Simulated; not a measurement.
The numbers below are computed, except where a source is named.
The zirconium ion Zr11+, 29 electrons, occupied as [Ar] 3d10 4s1 (the NIST ground configuration).

Level of theory: scalar-relativistic Kohn-Sham, XLYP, spin-polarised, spherical densities, finite nucleus; open shells are filled with parallel spins first (spin-orbit coupling, left out, can overturn this in heavy ions); Fermi nuclear charge, rms radius 4.2694 fm (a radial shooting solver on a logarithmic mesh with Libxc functionals).

Energy parts (hartree):
total: -3561.11059
kinetic: 3662.73333
electron-nucleus: -8346.57495
Hartree: 1231.32048
exchange-correlation: -108.58945

Orbitals (lengths in bohr, moments of r in powers of bohr; <r^-3> diverges for s and p1/2; r(max) is where P^2 peaks):
| orbital | occ. | eigenvalue (hartree) | <r^-3> | r(max) | <1/r> |
|---|---|---|---|---|---|
| 1s up | 1 | -663.1826 | - | 0.02414 | 41.26 |
| 1s down | 1 | -663.1731 | - | 0.02414 | 41.26 |
| 2s up | 1 | -98.50425 | - | 0.1369 | 9.256 |
| 2s down | 1 | -98.49756 | - | 0.1369 | 9.256 |
| 2p up | 3 | -88.71426 | 2159 | 0.1094 | 9.021 |
| 2p down | 3 | -88.70737 | 2159 | 0.1094 | 9.021 |
| 3s up | 1 | -22.32639 | - | 0.4069 | 3.161 |
| 3s down | 1 | -22.31173 | - | 0.4069 | 3.163 |
| 3p up | 3 | -19.12479 | 353.0 | 0.4004 | 3.008 |
| 3p down | 3 | -19.10913 | 353.4 | 0.4005 | 3.010 |
| 3d up | 5 | -13.87398 | 46.52 | 0.3443 | 2.781 |
| 3d down | 5 | -13.85767 | 46.62 | 0.3443 | 2.784 |
| 4s up | 1 | -8.40964 | - | 0.9972 | 1.307 |
| 4s down | 0 | -8.34291 | - | 0.9983 | 1.303 |
| 4p up | 0 | -7.41220 | 75.41 | 1.050 | 1.222 |
| 4p down | 0 | -7.34906 | 74.79 | 1.053 | 1.217 |
| 4d up | 0 | -5.86078 | 9.178 | 1.151 | 1.080 |
| 4d down | 0 | -5.80463 | 9.055 | 1.156 | 1.074 |
| 5s up | 0 | -4.43156 | - | 1.938 | 0.7265 |
| 4f up | 0 | -4.39113 | 1.013 | 1.211 | 0.8381 |

The highest occupied level is 4s up at -228.84 eV. Spin moment in Bohr magnetons: 1. The spin density at the nucleus is 139.9 e/bohr^3 (1s 0.7, 2s 0.2, 3s -0.4, 4s 139.3).

Run time: the calculation behind this took 0.28 s of wall time on one thread (processor not recorded).
